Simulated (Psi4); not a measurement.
NO, charge +1, singlet, at a GFN2-xTB geometry (a state made from the parent by changing its charge); MP4/6-311G** (Psi4).

Here is a job for Psi4.
```
memory 2 GB

molecule {
1 1
  N    -0.00000000   -0.00000000   -0.56106207
  O     0.00000000    0.00000000    0.49092931
}

set basis 6-311g**

energy('mp4')
print_variables()
```

Output, abridged:

```
   => Loading Basis Set <=

    Name: 6-311G**
    Role: ORBITAL
    Keyword: BASIS

         ---------------------------------------------------------
                                   SCF
               by Justin Turney, Rob Parrish, Andy Simmonett
                          and Daniel G. A. Smith
                              RHF Reference
         ---------------------------------------------------------

  ==> Geometry <==

    Molecular point group: c2v
    Full point group: C_inf_v

    Geometry (in Angstrom), charge = 1, multiplicity = 1:

       Center              X                  Y                   Z               Mass
    ------------   -----------------  -----------------  -----------------  -----------------
         N            0.000000000000     0.000000000000    -0.560921350912    14.003074004430
         O            0.000000000000     0.000000000000     0.491070029088    15.994914619570

  Running in c2v symmetry.

  Rotational constants: A = ************  B =      2.04014  C =      2.04014 [cm^-1]
  Rotational constants: A = ************  B =  61161.71614  C =  61161.71614 [MHz]
  Nuclear repulsion =   28.169359902473730

  Charge       = 1
  Multiplicity = 1
  Electrons    = 14
  Nalpha       = 7
  Nbeta        = 7

  ==> Algorithm <==

  SCF Algorithm Type is PK.
  DIIS enabled.
  MOM disabled.
  Fractional occupation disabled.
  Guess Type is SAD.
  Energy threshold   = 1.00e-08
  Density threshold  = 1.00e-08
  Integral threshold = 1.00e-12

  ==> Primary Basis <==

  Basis Set: 6-311G**
    Blend: 6-311G**
    Number of shells: 16
    Number of basis functions: 36
    Number of Cartesian functions: 38
    Spherical Harmonics?: true
    Max angular momentum: 2

  ==> Integral Setup <==

  Using in-core PK algorithm.
   Calculation information:
      Number of atoms:                   2
      Number of AO shells:              16
      Number of primitives:             34
      Number of atomic orbitals:        38
      Number of basis functions:        36

      Integral cutoff                 1.00e-12
      Number of threads:                 1

  Performing in-core PK
  Using 444222 doubles for integral storage.
  We computed 9316 shell quartets total.
  Whereas there are 9316 unique shell quartets.

  ==> DiskJK: Disk-Based J/K Matrices <==

    J tasked:                  Yes
    K tasked:                  Yes
    wK tasked:                  No
    Schwarz Cutoff:          1E-12

  Minimum eigenvalue in the overlap matrix is 8.1559025547E-03.
  Reciprocal condition number of the overlap matrix is 2.2418844478E-03.
    Using symmetric orthogonalization.

  ==> Pre-Iterations <==

  SCF Guess: Superposition of Atomic Densities via on-the-fly atomic UHF (no occupation information).

   -------------------------
    Irrep   Nso     Nmo
   -------------------------
     A1        18      18
     A2         2       2
     B1         8       8
     B2         8       8
   -------------------------
    Total      36      36
   -------------------------

  ==> Iterations <==

                        Total Energy        Delta E     RMS |[F,P]|

   @RHF iter SAD:  -128.83864971222559   -1.28839e+02   0.00000e+00
   @RHF iter   1:  -128.88771272317229   -4.90630e-02   1.74467e-02 ADIIS/DIIS
   @RHF iter   2:  -128.94491514145537   -5.72024e-02   4.93445e-03 ADIIS/DIIS
   @RHF iter   3:  -128.94771714412849   -2.80200e-03   2.21736e-03 ADIIS/DIIS
   @RHF iter   4:  -128.94836464473664   -6.47501e-04   5.72013e-04 ADIIS/DIIS
   @RHF iter   5:  -128.94842218498582   -5.75402e-05   5.72441e-05 DIIS
   @RHF iter   6:  -128.94842319507086   -1.01009e-06   1.36798e-05 DIIS
   @RHF iter   7:  -128.94842324174513   -4.66743e-08   3.07712e-06 DIIS
   @RHF iter   8:  -128.94842324442129   -2.67616e-09   2.37967e-07 DIIS
   @RHF iter   9:  -128.94842324443468   -1.33866e-11   1.32520e-08 DIIS
   @RHF iter  10:  -128.94842324443468    0.00000e+00   1.56422e-09 DIIS
  Energy and wave function converged.

  ==> Post-Iterations <==

    Orbital Energies [Eh]
    ---------------------

    Doubly Occupied:

[...]
       5A1    -1.143225

    Virtual:

[...]
    Final Occupation by Irrep:
             A1    A2    B1    B2
    DOCC [     5,    0,    1,    1 ]
    NA   [     5,    0,    1,    1 ]
    NB   [     5,    0,    1,    1 ]

  @RHF Final Energy:  -128.94842324443468

   => Energetics <=

    Nuclear Repulsion Energy =             28.1693599024737296
    One-Electron Energy =                -225.3571482390796916
    Two-Electron Energy =                  68.2393650921712833
    Total Energy =                       -128.9484232444346787

Computation Completed

Properties will be evaluated at   0.000000,   0.000000,   0.000000 [a0]

Properties computed using the SCF density matrix

 Multipole Moments:

 ------------------------------------------------------------------------------------
     Multipole            Electronic (a.u.)      Nuclear  (a.u.)        Total (a.u.)
 ------------------------------------------------------------------------------------

 L = 1.  Multiply by 2.5417464519 to convert [e a0] to [Debye]
 Dipole X            :          0.0000000            0.0000000            0.0000000
 Dipole Y            :          0.0000000            0.0000000            0.0000000
 Dipole Z            :         -0.2728883            0.0039888           -0.2688995
 Magnitude           :                                                    0.2688995

 ------------------------------------------------------------------------------------

 MINTS: Wrapper to libmints.
   by Justin Turney

   Calculation information:
      Number of threads:                 1
      Number of atoms:                   2
      Number of AO shells:              16
      Number of SO shells:              16
      Number of primitives:             34
      Number of atomic orbitals:        38
      Number of basis functions:        36

      Number of irreps:                  4
      Integral cutoff                 1.00e-12
      Number of functions per irrep: [  18    2    8    8 ]

 OEINTS: Overlap, kinetic, potential, dipole, and quadrupole integrals
         stored in file 35.

      Computed 52649 non-zero two-electron integrals.
        Stored in file 33.

        ==> Transform all two-electron integrals <==

	Presorting SO-basis two-electron integrals.
	Sorting File: SO Ints (nn|nn) nbuckets = 1
	Constructing frozen core operators
	Starting first half-transformation.
	Sorting half-transformed integrals.
	First half integral transformation complete.
	Starting second half-transformation.
	Two-electron integral transformation complete.

        **********************************************************
        *                                                        *
        *                   CCSD Integral Sort                   *
        *                                                        *
        **********************************************************

        CC integral sort will use                      8.66 mb

        Number of (ab|cd) temporary files:                2
        Number of (ab|ci) temporary files:                3
        Starting temporary file number:                 270

        *****************************************************
        *                                                   *
        *                        MP4                        *
        *                  Eugene DePrince                  *
        *                                                   *
        *****************************************************

  ==> Input parameters <==

        Freeze core orbitals?                  no
        Use frozen natural orbitals?           no
        r_convergence:                  1.000e-07
        e_convergence:                  1.000e-06
        Number of DIIS vectors:                 8
        Number of frozen core orbitals:         0
        Number of active occupied orbitals:     7
        Number of active virtual orbitals:     29
        Number of frozen virtual orbitals:      0

  ==> Memory <==

        minimum memory requirements for QCISD =         0.96 mb
        (T) algorithm:                                  0.72 mb (low-memory)
        memory requirements for QCISD(T) =              0.72 mb

  ==> Define tiling <==

        v(ab,cd) diagrams will be evaluated in   1 blocks.
        v(ab,ci) diagrams will be evaluated in   1 blocks over ov2.
        v(ab,ci) diagrams will be evaluated in   1 blocks over ov.

  Allocate cpu memory (     2.41 mb).....done.
  Initialize cpu memory..................done.

  ==> MP4(SDQ) <==

        OS MP2 correlation energy:            -0.292601139530
        SS MP2 correlation energy:            -0.098857844951
        MP2 correlation energy:               -0.391458984481
      * MP2 total energy:                   -129.339882228916

        OS MP2.5 correlation energy:          -0.293505723314
        SS MP2.5 correlation energy:          -0.090063782050
        MP2.5 correlation energy:             -0.383569505364
      * MP2.5 total energy:                 -129.331992749799

        OS MP3 correlation energy:            -0.294410307098
        SS MP3 correlation energy:            -0.081269719149
        MP3 correlation energy:               -0.375680026247
      * MP3 total energy:                   -129.324103270682

        OS MP4(SDQ) correlation energy:       -0.308383791335
        SS MP4(SDQ) correlation energy:       -0.078614712899
        MP4(SDQ) correlation energy:          -0.391832035010
      * MP4(SDQ) total energy:              -129.340255279445

        ==> Resort (ov|vv) integrals for low-memory (T) computation <==

        *******************************************************
        *                                                     *
        *                       MP4(T)                        *
        *                                                     *
        *******************************************************

        Using low-memory algorithm.

        num_threads:                      1
        memory requirements:        0.72 mb

        Number of abc combinations: 4495

        Computing (T) correction...

        % complete  total time
              10.0
              20.0
              30.0
              40.0
              50.0
              60.0
              70.0
              80.0
              90.0

        MP4(T) correlation energy:              -0.020349239379

        MP4(SDTQ) correlation energy:           -0.412181274390
      * MP4(SDTQ) total energy:               -129.360604518825

  Variable Map:
  ----------------------------------------------------------------------------
[...]
  Array Variable Map:
  ----------------------------------------------------------------------------
[...]
[...]
```
